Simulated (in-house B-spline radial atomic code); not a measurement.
# RPA and G0W0 on PBE: Lr²⁺

Configuration [Rn] 5f14 7s1, highest spin, mean-field start PBE. Computed with a B-spline radial code for spherical atoms: all electrons, scalar-relativistic (spin-free one-electron X2C), finite nucleus, each spin shell either full or empty, empty states to l = 9 with an (l + 1/2)⁻⁴ tail; G0W0 by contour deformation at full frequency.

Without the two-electron picture change, the correlation of inner shells comes somewhat too large for so heavy an element.

RPA overbinds a lone outer s electron by self-correlation, and G0W0 tends to as well.

Command:
```bash
python run_gw.py task.json out
```
Settings (radii: box in bohr, nucleus in fm):
```
Z                        103
electrons                101
configuration            [Rn] 5f14 7s1
hamiltonian              x2c
method                   pbe,pbe
lmax                     9
rms_radius               5.94651
spin_polarised           True
box_radius               17.55
intervals                68
ion_configuration        [Rn] 5f14
```

Time taken, with all properties: 36 s on 1 thread of Arm Neoverse N1, with other jobs on the host.

Energies (hartree):

```tsv
term	value
mean-field total	-37555.23233
Hartree-Fock functional on these orbitals	-37542.80366
direct second order	-11.572
second-order exchange	2.77
SOSEX correction	2.5689
```

Task: What is the RPA correlation energy, and what remains with SOSEX?

Result: RPA gives -9.9144 hartree (-2.67 eV per electron); RPA + SOSEX gives -7.3454, and the second-order doubles -8.8023 hartree (no singles). SOSEX takes back 26 % of the RPA value.

Quasi-particle levels (eV):

```tsv
level	occupied	mean field	Σx - vxc	Σc	QP weight	G0W0
7s up	yes	-18.533	-2.18	?	?	?
7s down	no	-17.572	5.16	-2.54	0.816	-14.959
```

G0W0 = mean field + (Σx - vxc) + Σc, with Σc (partial-wave tail included) taken at the quasi-particle energy. Only the outer levels were computed. Levels of low weight are left out.

Task: Where does G0W0 put 7s up?

Result: At -22.261 eV, with Σc = -1.55 eV and a quasi-particle weight of 0.938. The tabulated removal energy is 21.8 ± 0.04 eV (NIST, tabulated theory); the calculation leaves out spin-orbit coupling, Breit and QED terms, and what these don't explain is the method's own error.

Task: What does it cost to remove one electron (to [Rn] 5f14) by differences of total energies, each species on its own start (correlation terms add to the Hartree-Fock functional)?

Result: PBE 21.961 eV, Hartree-Fock functional 20.441 eV, + RPA 22.171 eV, + RPA + SOSEX 21.570 eV, + second order 22.971 eV. Tabulated: 21.8 ± 0.04 eV (NIST, tabulated theory); the calculation leaves out spin-orbit coupling, Breit and QED terms, and what these don't explain is the method's own error.
